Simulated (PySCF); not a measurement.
C₃H₆O, charge +1, doublet, geometry from GFN2-xTB (a state made from the parent by changing its charge; the spin is typed, not shown lowest). Base run: DF-M062X/STO-3G (PySCF).

Here is a job for PySCF.
```python
from pyscf import gto, scf, dft

mol = gto.Mole()
mol.atom = '''
    C    -1.185976   -0.144413   -0.713737
    C    -0.012713   -0.003753    0.242234
    C     1.255795    0.165764   -0.577458
    O    -0.075849   -0.023178    1.413201
    H    -1.302585   -1.216449   -0.902094
    H    -1.036215    0.370900   -1.659441
    H    -2.069112    0.238182   -0.193805
    H     2.088288   -0.171099    0.047009
    H     1.229215   -0.377623   -1.519424
    H     1.354563    1.235928   -0.784094
'''
mol.basis = 'sto-3g'
mol.charge = 1
mol.spin = 1
mol.verbose = 4
mol.build()

mf = dft.UKS(mol)
mf.xc = 'm062x'
mf = mf.density_fit(auxbasis='def2-universal-jkfit')
mf.kernel()
mf.analyze()
```

Variants of this job, named by their change:

| change | basis functions | E (Eh) | HOMO (eV) | core-seconds (rough) |
|---|---|---|---|---|
| base | 26 | -190.36635 | -16.68 | 4 |
| basis = 3-21G | 48 | -191.62911 | -17.34 | 6 |
| basis = def2-SV(P) | 68 | -192.53383 | -17.42 | 10 |
| basis = 6-31G** | 86 | -192.70202 | -17.26 | 10 |
| basis = def2-SVP | 86 | -192.54861 | -17.36 | 10 |
| basis = 6-311++G** | 130 | -192.75353 | -17.32 | 20 |
| basis = def2-SVPD | 131 | -192.55839 | -17.36 | 20 |
| basis = aug-pcseg-1 | 146 | -192.67079 | -17.26 | 30 |
| basis = def2-TZVP | 160 | -192.77452 | -17.28 | 30 |
| basis = pcseg-2 | 204 | -192.77686 | -17.27 | 40 |
| basis = cc-pVTZ | 204 | -192.77240 | -17.29 | 40 |
| basis = def2-TZVPD | 205 | -192.77526 | -17.28 | 40 |
| basis = def2-TZVPP | 208 | -192.77669 | -17.28 | 40 |

Totals compare only among sets that treat the same electrons; sets with core potentials leave the core out.

Open shells are given as the SCF converged; they aren't shown to be the lowest states, and a large step between rows can be another state.
